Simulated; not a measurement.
Species: CH6Si2, SMILES `[SiH2]C[SiH2]` (charge 0, multiplicity 3).

Problem. Give a relaxed geometry from B3LYP-D3(BJ)/def2-TZVP run with an electronic-structure code.

Solution. This is not unique; one that fits is the end point of this relaxation (other conformers can exist; outside a Z-matrix the atoms follow the SMILES, hydrogens last).
Cartesian coordinates (Å) in one orientation:
```xyz
9

Si    -1.473     0.634    -0.211
C     -0.298    -0.827    -0.013
Si     1.536    -0.455     0.220
H     -1.142     1.417    -1.430
H     -1.434     1.512     0.987
H     -0.634    -1.417     0.846
H     -0.404    -1.468    -0.894
H      2.086     0.263    -0.959
H      1.762     0.340     1.455
```
